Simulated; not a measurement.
`O[B](Cl)[GaH2]` + `CB(N)O[SiH3]` → `C[B](N)[GaH2]` + `OB(Cl)O[SiH3]`  (redistribution)

Isolated molecules relaxed with PBE0-D4/def2-TZVP; ΔE leaves out vibrations. CCSD(T)/CBS is the MP2 limit (def2-TZVPP, def2-QZVPP) plus CCSD(T) − MP2 in def2-TZVPP, frozen cores. Functionals use def2-TZVPP. B3LYP here is the variant with VWN-RPA as its local correlation; programs differ in this. For Ga outer-core shells are correlated without core-valence functions, which leaves a few kJ/mol of doubt a bond. Scalar relativity is left out up to krypton. One conformer a species, not always the lowest.

`O[B](Cl)[GaH2]`:

Z-matrix (Å, degrees):
```
B
Cl 1 1.789
Ga 1 2.095 2 118.3
O 1 1.344 2 118.4 3 180.0
H 3 1.572 1 121.3 2 88.5
H 3 1.572 1 121.3 2 -89.0
H 4 0.965 1 114.1 2 -0.0
```

`CB(N)O[SiH3]`:

Cartesian coordinates in Å:
```
C -0.704 -0.896 0.980
B 0.068 0.430 0.619
N 0.340 1.418 1.574
O 0.512 0.672 -0.667
Si 0.415 -0.186 -2.059
H -0.094 -1.776 0.752
H -0.994 -0.959 2.031
H -1.615 -0.991 0.380
H 0.831 2.264 1.344
H 0.063 1.343 2.535
H -1.002 -0.421 -2.446
H 1.087 0.606 -3.118
H 1.093 -1.503 -1.926
```

`C[B](N)[GaH2]`:

Z-matrix (Å, degrees):
```
C
B 1 1.572
H 1 1.096 2 110.7
H 1 1.096 2 114.1 3 122.0
H 1 1.096 2 110.6 3 -116.1
N 2 1.393 1 119.9 3 -122.3
Ga 2 2.118 1 124.1 3 57.8
H 6 1.010 2 122.9 1 0.0
H 6 1.006 2 123.8 1 180.0
H 7 1.581 2 125.4 1 0.6
H 7 1.590 2 120.3 1 -179.4
```

`OB(Cl)O[SiH3]`:

```xyz
9

O     0.153    0.014    1.730
B     1.018    0.117    0.691
Cl    2.755    0.319    0.993
O     0.577    0.069   -0.576
Si   -0.947   -0.108   -1.208
H     0.576    0.061    2.591
H    -0.788   -0.099   -2.680
H    -1.808    1.021   -0.778
H    -1.535   -1.394   -0.763
```

```json
{"level": "B97M-V", "ΔE (eV)": "0.02"}
{"level": "B3LYP", "ΔE (eV)": "0.02"}
{"level": "HF/def2-SVP", "ΔE (eV)": "-0.04"}
{"level": "SCS-MP2/def2-TZVPP", "ΔE (eV)": "0.00"}
```

(1) What does CCSD(T)/CBS give? (Estimate.)

Largest T1 diagnostic among the species: 0.014.

Answers

(1) The calculation gave: +0.01 eV. The listed levels differ from it by 0.01, 0.01, -0.05, -0.01 eV.

Leaving LDA and LC-ωPBE aside and taking each functional with its dispersion term where it has one, the values, not all of them listed here, spread over 0.02 eV, from PBE-QIDH to BLYP-D4. At CCSD(T), def2-SVP lies −0.07 eV from the extrapolated value and def2-TZVPP −0.01 eV.

CCSD(T)/CBS has its own doubt, a few kJ/mol and more with outer-core shells, so smaller differences from it don't rank the levels.

Wall-clock times of runs on species here (7 to 13 atoms): BLYP-D4/def2-TZVPP single point (4 runs), 1 to 4.1 s each; LC-wPBE/def2-TZVPP single point (2 runs), 1.4 to 5 s each; CCSD(T)/def2-SVP single point (4 runs), 1.9 to 13 s each; MP2/def2-QZVPP single point (4 runs), 8.5 to 43 s each; PBE0-D4/def2-TZVP relaxation (4 runs), 22 to 94 s each; PBE0-D4/def2-TZVP vibrational analysis (4 runs), 44 s to 5.3 min each. They ran on 2 to 4 threads of Intel Xeon Platinum 8259CL or Intel Xeon Platinum 8375C (where recorded). Some hosts were shared, and the program was a development build.
